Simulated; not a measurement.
Ideal-gas functions of GeH$_{5}$NOSi (`[NH2][Ge][O][SiH3]`) at 800 K and 1 bar, from a frequency run at PBE0-D4/def2-TZVP.

Molar mass 135.74 g/mol, point group Cs (symmetry number 1), electronic degeneracy 1, moments of inertia 43.893, 293.995, 331.998 u Å². Harmonic wavenumbers (cm⁻¹, unscaled): 57, 80, 95, 232, 399, 489, 505, 698, 715, 725, 751, 952, 958, 982, 1008, 1542, 2195, 2216, 2220, 3578, 3704.

Use S(trans) = R[1.5 ln M + 2.5 ln T − 1.1517]; rotational temperatures θ = 24.2544 K / I; S(rot) = R[ln(√π/σ · √(T³/θAθBθC)) + 1.5]; for each mode x = 1.438777 ν̃/T, S = R[x/(eˣ − 1) − ln(1 − e⁻ˣ)] and H = RT x/(eˣ − 1); 1 cm⁻¹ = 0.0119627 kJ/mol; R = 8.31446 J/(mol·K).

Q: By hand: the entropy, in J/(mol·K).

A: Translation 190.6. Rotation: θ = 0.5526, 0.0825, 0.0731 K, giving 124.3. Vibration, mode by mode: 27.26, 24.44, 23.02, 15.64, 11.25, 9.65, 9.39, 6.95, 6.77, 6.67, 6.42, 4.79, 4.75, 4.59, 4.42, 2.07, 0.81, 0.78, 0.78, 0.10, 0.08, in all 170.6. Electronic 0.0. Sum 485.5 J/(mol·K).

Q: By hand: H − E and G − E in kJ/mol, counted from the electronic energy.

A: Zero-point energy ½ × 24101 × 0.0119627 = 144.2; thermal vibration 62.4; translation, rotation and pV give 4 RT = 26.6. H − E = 233.2 kJ/mol, and G − E = 233.2 − 800 × 485.5/1000 = -155.2 kJ/mol.

Vibration gives 35 % of the entropy, 74.7 J/(mol·K) of it from the modes under 150 cm⁻¹: soft modes count most, and the harmonic formula is weakest for them. The sum counts one conformer and one mirror image; others add a mixing term.

Wall-clock times of runs on this molecule (9 atoms): PBE0-D4/def2-TZVP relaxation, 26 s; PBE0-D4/def2-TZVP vibrational analysis, 77 s. They ran on 4 threads of Arm Neoverse V2. The hosts were shared, and the program was a development build.
